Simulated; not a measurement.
Results of a calculation; reference values are marked as such.
Ionisation of the americium ion Am+, [Rn] 5f7 7s1, to [Rn] 5f7 as the strength of local exchange is varied. Code: a radial shooting solver on a logarithmic mesh with Libxc functionals. Model: Dirac Kohn-Sham, Slater X-alpha exchange (alpha = 2/3 is LDA exchange), no correlation, spin-unpolarised, spherical densities, point nucleus; open shells fill j = l - 1/2 first.

| alpha | E(Am+) (hartree) | exchange (hartree) | IE (eV) | -e of the level emptied (eV) | <r> of it (bohr) |
|---|---|---|---|---|---|
| 0.667 | -30495.7967 | -483.2258 | 11.204 | 8.400 (7s1/2) | 3.762 |
| 0.706 | -30524.0650 | -511.9775 | 11.404 | 8.598 (7s1/2) | 3.731 |
| 0.73 | -30541.4745 | -529.6978 | 11.528 | 8.723 (7s1/2) | 3.712 |
| 0.737 | -30546.5543 | -534.8701 | 11.565 | 8.759 (7s1/2) | 3.707 |
| 0.885 | -30654.1609 | -644.6356 | 12.358 | 9.558 (7s1/2) | 3.592 |
| 0.908 | -30670.9188 | -661.7636 | 12.485 | 9.687 (7s1/2) | 3.575 |
| 0.948 | -30700.0858 | -691.5962 | 12.708 | 9.913 (7s1/2) | 3.545 |
| 0.988 | -30729.2814 | -721.4856 | 12.933 | 10.142 (7s1/2) | 3.516 |

NIST Atomic Spectra Database: 11.7 +/- 0.4 eV (semi-empirical). The Delta-SCF value meets it near alpha = 0.76. Spin polarisation and multiplet splitting are left out, so open shells lie too high by an amount that depends on their filling.

Beside tabulated values, note that spin-unpolarised runs miss the spin-polarisation part of the exchange energy of open shells.

Run times: 16 timed runs behind this needed 0.4 to 0.49 s of wall time each (median 0.46 s), on one thread (processor not recorded).
